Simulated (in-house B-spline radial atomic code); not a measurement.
A calculation on neutral meitnerium: its settings, and results tabulated from the run. All numbers are computed (scalar-relativistic (X2C) SCAN, spin-polarised, spherical fractional occupations; Fermi nucleus of rms radius 6.01962 fm) with a radial B-spline atomic code at the basis-set limit, not measured.

Command:
```bash
python run_scf.py task.json out
```
Settings (nuclear radius in fm, mass in u):
```
Z                109
configuration    [Rn] 5f14 6d7 7s2
hamiltonian      x2c
method           scan,scan
spin_polarised   True
nucleus          fermi
rms_radius       6.01962
atomic_mass      277.15353
speed_of_light   137.035999084
```

Output (hartree, bohr):
```
 radial grid: 76 intervals, B-splines of order 8, outer radius 50 bohr

 iter        energy (Eh)    residual
    1      -43685.172382    4.58e-01
    2      -43685.214166    4.73e-03
    3      -43685.214235    2.06e-03
    4      -43685.214250    1.02e-03
    5      -43685.214255    1.30e-04
    6      -43685.214255    8.37e-05
    7      -43685.214256    1.64e-05
    8      -43685.214256    3.80e-06
    9      -43685.214256    6.79e-07

 total energy                    -43685.21426
 kinetic                           60568.5188
 electron-nucleus                -119404.0979
 Hartree                           15829.3675
 exchange-correlation               -679.0027

 orbital      occ     eigenvalue          <r>       <r^2>       <1/r>       r_max
 1s up      1.000     -6524.4668   0.00928956 0.000130464     215.276     0.00452
 1s down    1.000     -6524.4668   0.00928955 0.000130464     215.276     0.00452
 2s up      1.000     -1310.6313    0.0420996  0.00218163     53.5095     0.03589
 2s down    1.000     -1310.6287    0.0420996  0.00218163     53.5096     0.03589
 2p up      3.000     -1019.6777    0.0418795  0.00217888     31.5639     0.03184
 2p down    3.000     -1019.6749    0.0418795  0.00217887     31.5639     0.03184
 3s up      1.000      -349.1234     0.111922   0.0145281     18.0421      0.1043
 3s down    1.000      -349.1224     0.111922    0.014528     18.0421      0.1043
 3p up      3.000      -270.7273     0.119788   0.0168019      12.368      0.1108
 3p down    3.000      -270.7261     0.119787   0.0168018      12.368      0.1108
 3d up      5.000      -213.8372     0.111886   0.0146316     10.7069      0.0924
 3d down    5.000      -213.8349     0.111887   0.0146316     10.7069      0.0924
 4s up      1.000       -98.3301     0.240664   0.0656155      7.4346      0.2319
 4s down    1.000       -98.3265     0.240668   0.0656171     7.43431      0.2319
 4p up      3.000       -72.7294     0.265676   0.0803753     5.54668      0.2546
 4p down    3.000       -72.7268     0.265676   0.0803742     5.54655      0.2546
 4d up      5.000       -51.3061     0.276944   0.0882402     4.82116      0.2592
 4d down    5.000       -51.3029     0.276939   0.0882363     4.82114      0.2593
 5s up      1.000       -24.6334     0.480275     0.25807     3.32242      0.4644
 5s down    1.000       -24.6232     0.480341    0.258147     3.32208      0.4643
 5p up      3.000       -16.1705      0.54682    0.335624     2.58454      0.5245
 5p down    3.000       -16.1632     0.546911    0.335706     2.58377      0.5246
 4f up      7.000       -31.9889     0.264416   0.0807166     4.43348      0.2194
 4f down    7.000       -31.9856     0.264409   0.0807113     4.43355      0.2194
 5d up      5.000        -8.5489     0.624714    0.442357     2.15592      0.5815
 5d down    5.000        -8.5429     0.624489    0.441929     2.15614      0.5817
 6s up      1.000        -4.0568      1.00835     1.13352     1.40913      0.9389
 6s down    1.000        -4.0254      1.00758     1.13299     1.41292      0.9382
 6p up      3.000        -1.9153      1.25624     1.76946     1.04578       1.129
 6p down    3.000        -1.8769      1.26055     1.78531     1.04401       1.128
 5f up      7.000        -1.8347     0.777688    0.709546     1.67812      0.6546
 5f down    7.000        -1.8201     0.774873    0.703917     1.68305      0.6542
 6d up      5.000        -0.2422      1.97513     4.60168    0.656419        1.54
 6d down    2.000        -0.2000      1.99483     4.73286    0.653542       1.534
 7s up      1.000        -0.3172      2.69231     8.19985    0.476838       2.296
 7s down    1.000        -0.2948      2.69342      8.2547    0.481951       2.274

 Slater integrals (Eh)
   F0(6d up,6d up)               0.460304
   F2(6d up,6d up)               0.239277
   F4(6d up,6d up)               0.157962
   F0(6d up,6d down)             0.458502
   F2(6d up,6d down)             0.237698
   F4(6d up,6d down)             0.156762
   F0(6d up,7s up)               0.376911
   G2(6d up,7s up)               0.136953
   F0(6d up,7s down)             0.377478
   F0(6d down,6d down)           0.456713
   F2(6d down,6d down)           0.236141
   F4(6d down,6d down)           0.155582
   F0(6d down,7s up)             0.375709
   F0(6d down,7s down)           0.376271
   G2(6d down,7s down)           0.136745
   F0(7s up,7s up)               0.335192
   F0(7s up,7s down)             0.335142
   F0(7s down,7s down)           0.335107
```


One-electron X2C: radii and densities carry no picture-change correction, so inner-shell <1/r> comes out high (for 1s by about 2 % at Z = 33, 5 % at 54, 10 % at 75, 30 % at 118) and <r> low.

The run behind this took 0.55 s of wall time on one thread (processor not recorded).
